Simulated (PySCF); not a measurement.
Members of one family of related compounds. The calculation used TDDFT CAM-B3LYP/def2-SVPD, vertical, gas phase, core orbitals frozen in the response in PySCF 2.14.0, density-fitted response routines. Geometries: PBE0-D3(BJ)/def2-SVP; one conformer of each isolated species. Triplets are in the Tamm–Dancoff approximation. 'Strongest' means the level of largest summed f among the lowest 10 singlets; it needn't be the same kind of state in each.

Question: Rank by computed lowest singlet excitation energy, lowest first.
A. `OB(O)C1CC1`
B. `C=C(C)C1CC1`
C. `C1C(B(F)F)C1`
D. `FC(F)(F)SC1CC1`
E. `CNC1CC1`
F. `c1cc(C2CC2)ccn1`
G. `FC(F)(F)C1CC1`
H. `C1CC1C1CC1`

Answer: F (5.16 eV), D (5.75 eV), E (6.23 eV), B (6.86 eV), H (7.36 eV), A (7.72 eV), C (8.03 eV), G (8.77 eV).

```
         SMILES  S1 (eV)  f (strongest)  gap (eV)  T1 (eV)  α (au)      S1 mainly
c1cc(C2CC2)ccn1     5.16           0.75      9.05     4.19    96.0    H-1→L (96%)
 FC(F)(F)SC1CC1     5.75           0.07      9.83     5.22    68.6      H→L (83%)
        CNC1CC1     6.23           0.06      9.46     5.99    56.9      H→L (79%)
    C=C(C)C1CC1     6.86           0.25      9.63     4.26    71.1      H→L (88%)
     C1CC1C1CC1     7.36           0.09     10.28     7.23    68.0    H→L+1 (90%)
     OB(O)C1CC1     7.72           0.22     10.35     7.60    55.3    H-1→L (84%)
     FB(F)C1CC1     8.03           0.24     11.45     7.22    47.0  H-1→L+1 (89%)
  FC(F)(F)C1CC1     8.77           0.07     12.06     8.56    48.3      H→L (83%)
```

H and L stand for HOMO and LUMO.

- `c1cc(C2CC2)ccn1`: Löwdin shares by element: HOMO carbon 43% or more, nitrogen 16% (atoms not listed hold the other 40%); LUMO carbon 48% or more, nitrogen 20% (atoms not listed hold the other 32%).
- `FC(F)(F)SC1CC1`: Löwdin shares by element: HOMO sulfur 65%, carbon 23% or more; LUMO sulfur 56%, carbon 22% or more (atoms not listed hold the other 21%).
- `CNC1CC1`: Löwdin shares by element: HOMO nitrogen 55%, carbon 24% or more (atoms not listed hold the other 20%); LUMO carbon 36% or more, hydrogen 19% or more (atoms not listed hold the other 45%).
- `C=C(C)C1CC1`: Löwdin shares by element: HOMO carbon 80% or more (atoms not listed hold the other 20%); LUMO carbon 42% or more, hydrogen 10% or more (atoms not listed hold the other 48%).
- `C1CC1C1CC1`: Löwdin shares by element: HOMO carbon 63% or more (atoms not listed hold the other 37%); LUMO carbon 42% or more (atoms not listed hold the other 58%).
- `OB(O)C1CC1`: Löwdin shares by element: HOMO carbon 74%, oxygen 8% or more (atoms not listed hold the other 18%); LUMO boron 48%, oxygen 24%, hydrogen 10% or more (atoms not listed hold the other 17%).
- `FB(F)C1CC1`: Löwdin shares by element: HOMO (one of a set within 0.03 eV) carbon 80% (atoms not listed hold the other 20%); LUMO boron 58%, fluorine 14%, carbon 5% or more (atoms not listed hold the other 23%).
- `FC(F)(F)C1CC1`: Löwdin shares by element: HOMO (one of a set within 0.03 eV) carbon 78% or more (atoms not listed hold the other 22%); LUMO carbon 32% or more, hydrogen 23% or more (atoms not listed hold the other 45%).

Timing: 8 timed runs behind this (TDDFT CAM-B3LYP/def2-SVPD; inputs of 11 to 18 atoms) needed 48 s to 5.5 min of wall time each (median 91 s), on one thread of Arm Neoverse V1 or Intel Xeon Platinum 8488C (where recorded). Some hosts were shared, so the times are rough.
